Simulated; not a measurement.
Reactions of CH7FO2SiSn, SMILES `C[O][SnH]([F])[O][SiH3]`.

Program: an electronic-structure code. Geometries: PBE0-D4/def2-TZVP. ΔE: electronic, gas phase. CCSD(T)/CBS is the MP2 limit (def2-TZVPP, def2-QZVPP) plus CCSD(T) − MP2 in def2-TZVPP, frozen cores. This one scheme is used for every species. Elements past krypton have def2 core potentials. For Ge, Sn outer-core shells are correlated without core-valence functions, which leaves a few kJ/mol of doubt a bond. Scalar relativity is left out up to krypton. One conformer a species, not always the lowest.

**Question.** Order these by ΔE at CCSD(T)/CBS, lowest first. (Estimate.)
A. `C[O][SnH]([F])[O][SiH3]` + `C[NH][GeH]([F])[Cl]` → `C[NH][SnH]([F])[O]C` + `[F][GeH]([Cl])[O][SiH3]`
B. `C[O][SnH]([F])[O][SiH3]` + `CO[SiH2]Cl` → `C[O][SnH]([Cl])[O][SiH3]` + `CO[SiH2]F`
C. `C[O][SnH]([F])[O][SiH3]` + NH₃ → `C[O][SnH]([NH2])[F]` + silanol
D. `C[O][SnH]([F])[O][SiH3]` + `C[SiH](N)[AlH2]` → `C[O][SnH]([NH2])[F]` + `C[SiH]([AlH2])O[SiH3]`

**Answer.** B (-0.82 eV), D (-0.19 eV), A (+0.13 eV), C (+0.47 eV).

Largest T1 diagnostic: 0.014, for `C[O][SnH]([F])[O][SiH3]`.

Wall times of runs on species here: PBE0-D4/def2-TZVP vibrational analysis (7 runs), 7.5 s to 2.5 min each. They ran on 2 to 4 threads of various AMD EPYC, Arm Neoverse and Intel Xeon processors (where recorded), plus one NVIDIA H100 GPU for one of the runs. Some shared hosts and GPUs; development build.
